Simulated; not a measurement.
Fr I, configuration [Rn] 7f1 (not the ground configuration).

All-electron calculation, Dirac Kohn-Sham, PBE, spin-unpolarised, spherical densities, finite nucleus; open shells are shared between the two j in proportion to 2j + 1; Fermi nuclear charge, rms radius 5.6951 fm. Program: a radial shooting solver on a logarithmic mesh with Libxc functionals.

Energy parts (eV):
total: -661733.53
kinetic: 787770.55
electron-nucleus: -1688260.36
Hartree: 250532.11
exchange-correlation: -11775.84

Orbitals (lengths in bohr, moments of r in powers of bohr; <r^-3> diverges for s and p1/2; r(90%) holds 90 % of the orbital's charge):
\begin{tabular}{lrrrrr}
orbital & occ. & eigenvalue (eV) & <r> & r(90%) & <r^-3> \\ \hline
1s1/2 & 2 & -101105.0 & 0.01481 & 0.0273 & - \\
2s1/2 & 2 & -18482.49 & 0.06149 & 0.0969 & - \\
2p1/2 & 2 & -17801.07 & 0.05011 & 0.0843 & - \\
2p3/2 & 4 & -14892.32 & 0.05967 & 0.0970 & 28870 \\
3s1/2 & 2 & -4561.521 & 0.1599 & 0.236 & - \\
3p1/2 & 2 & -4249.618 & 0.1506 & 0.227 & - \\
3p3/2 & 4 & -3589.623 & 0.1679 & 0.251 & 6991 \\
3d3/2 & 4 & -3081.131 & 0.1453 & 0.226 & 1236 \\
3d5/2 & 6 & -2943.578 & 0.1505 & 0.233 & 980.7 \\
4s1/2 & 2 & -1106.560 & 0.3501 & 0.502 & - \\
4p1/2 & 2 & -968.0395 & 0.3495 & 0.507 & - \\
4p3/2 & 4 & -801.0881 & 0.3849 & 0.557 & 1782 \\
4d3/2 & 4 & -576.4203 & 0.3850 & 0.572 & 291.0 \\
4d5/2 & 6 & -545.3520 & 0.3960 & 0.587 & 225.1 \\
4f5/2 & 6 & -251.6811 & 0.3944 & 0.618 & 52.91 \\
4f7/2 & 8 & -244.0622 & 0.4001 & 0.626 & 49.84 \\
5s1/2 & 2 & -224.8971 & 0.7509 & 1.06 & - \\
5p1/2 & 2 & -173.9799 & 0.7893 & 1.13 & - \\
5p3/2 & 4 & -138.2269 & 0.8719 & 1.25 & 378.6 \\
5d3/2 & 4 & -64.6060 & 1.017 & 1.50 & 47.44 \\
5d5/2 & 6 & -59.6424 & 1.049 & 1.55 & 36.07 \\
6s1/2 & 2 & -32.5863 & 1.765 & 2.53 & - \\
6p1/2 & 2 & -19.8905 & 2.045 & 2.98 & - \\
6p3/2 & 4 & -15.2828 & 2.324 & 3.40 & 46.56 \\
7f5/2 & 0.428571 & -0.2876 & 43.11 & 59.0 & 0.002569 \\
7f7/2 & 0.571429 & -0.2874 & 43.01 & 59.0 & 0.002226 \\
\end{tabular}

The highest occupied level is 7f7/2 at -0.287 eV. Summed over all electrons, <r^2> = 2175 bohr^2, which gives a Langevin (diamagnetic) susceptibility term of -1.72e+03 x 10^-6 cm^3/mol.

Timing: the calculation behind this took 0.31 s of wall time on one thread (processor not recorded).
